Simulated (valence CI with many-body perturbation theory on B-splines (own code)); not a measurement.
# E1 line list for Pa XXVIII

Calculated by relativistic CI+MBPT: four valence electrons over a frozen Dirac-Fock core [Kr] 4d10 4f14, radial functions for each j: 11 s, 11 p, 10 d, 8 f, 5 g, 2 h, with the one-electron correlation potential Σ1, the two-electron term Σ2, the three-electron term Σ3, Breit, model QED; selected CI, second order for the rest, scaled by the run's own slope (own B-spline code, finite nucleus).

No measured spectrum was set against this ion. As an estimate, large intervals hold to a few tenths of a per cent, small ones and those within an open d or f shell to about a per cent. The list stops below the first excitations out of the core.

Lines 1 to 8 of 8 in falling wavelength, among levels below 1180700 cm⁻¹, chosen from the strongest by gf and those to the six lowest levels. Wavelengths and rates use the calculated energies. Electric multipoles are in the length gauge, E1 and E2 with the static RPA response of the core. Weak lines are less certain than strong ones. Lines between different terms over intervals too small for the method are left out, as are lines whose strength nearly cancels. The highest levels of a list are the least certain.

Levels are named by their leading jj configuration (3d3/2^4 stands for four electrons in 3d with j = 3/2), which in mixed levels can hold well under half, so a name can repeat and another be missing.

```json
{"λ vac (Å)": "14220", "Upper": "(5s 5p1/2^2 5p3/2) J=1", "Lower": "(5s^2 5p3/2^2) J=0", "A (s⁻¹)": "1.28e+02", "S (a.u.)": "5.45e-04"}
{"λ vac (Å)": "6328", "Upper": "(5s^2 5p3/2^2) J=2", "Lower": "(5s 5p1/2^2 5p3/2) J=2", "A (s⁻¹)": "2.12e+03", "S (a.u.)": "1.32e-03"}
{"λ vac (Å)": "1941", "Upper": "(5s 5p1/2^2 5p3/2) J=1", "Lower": "(5s^2 5p3/2^2) J=2", "A (s⁻¹)": "2.03e+05", "S (a.u.)": "2.19e-03"}
{"λ vac (Å)": "202.3", "Upper": "(5s 5p1/2^2 5p3/2) J=2", "Lower": "(5s^2 5p1/2 5p3/2) J=2", "A (s⁻¹)": "7.39e+09", "S (a.u.)": "1.51e-01"}
{"λ vac (Å)": "194.2", "Upper": "(5s 5p1/2^2 5p3/2) J=2", "Lower": "(5s^2 5p1/2 5p3/2) J=1", "A (s⁻¹)": "8.77e+09", "S (a.u.)": "1.59e-01"}
{"λ vac (Å)": "178.0", "Upper": "(5s 5p1/2^2 5p3/2) J=1", "Lower": "(5s^2 5p1/2 5p3/2) J=2", "A (s⁻¹)": "2.42e+10", "S (a.u.)": "2.02e-01"}
{"λ vac (Å)": "171.8", "Upper": "(5s 5p1/2^2 5p3/2) J=1", "Lower": "(5s^2 5p1/2 5p3/2) J=1", "A (s⁻¹)": "6.29e+09", "S (a.u.)": "4.72e-02"}
{"λ vac (Å)": "92.92", "Upper": "(5s 5p1/2^2 5p3/2) J=1", "Lower": "(5s^2 5p1/2^2) J=0", "A (s⁻¹)": "2.39e+11", "S (a.u.)": "2.84e-01"}
```

Run time: the run behind this took 96 s (wall time) on one thread of Arm Neoverse V2. The host was shared with other jobs, which can slow a run.
